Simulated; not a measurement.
Reaction (ligand exchange at a B–O bond): `CB(Cl)OC(C)=O` + silanol → `CB(Cl)O[SiH3]` + acetic acid

Isolated molecules relaxed with PBE0-D4/def2-TZVP; ΔE leaves out vibrations. CBS: MP2 limit from def2 TZ/QZ plus the TZ coupled-cluster correction, frozen cores. Functionals use def2-TZVPP. B3LYP here is the variant with VWN-RPA as its local correlation; programs differ in this. One conformer a species, not always the lowest.

(1) Is it downhill or uphill in electronic energy at CCSD(T)/CBS, and by how much? (Estimate.)

(2) What do these levels give: PBE-D4, B3LYP-D4, ωB97M-V, B2PLYP, PBE, PBE0, MP2/def2-TZVPP, SCS-MP2/def2-TZVPP, CCSD(T)/def2-TZVPP, HF/def2-QZVPP, SCS-MP2/def2-QZVPP, HF/CBS(def2)? (An estimate is asked.)

Largest T1 diagnostic among the species: 0.015.

## Answers

(1) The calculation gave: Downhill: ΔE = -0.43 eV.

(2) The calculation gave: PBE-D4 -0.45, B3LYP-D4 -0.45, ωB97M-V -0.44, B2PLYP -0.44, PBE -0.45, PBE0 -0.46, MP2/def2-TZVPP -0.43, SCS-MP2/def2-TZVPP -0.43, CCSD(T)/def2-TZVPP -0.42, HF/def2-QZVPP -0.46, SCS-MP2/def2-QZVPP -0.43, HF/CBS(def2) -0.46 eV.

Wall times of runs on species here: PBE0-D4/def2-TZVP vibrational analysis (3 runs), 22 s to 2.5 min each. They ran on 2 to 4 threads (processor not recorded). Development build of the program.
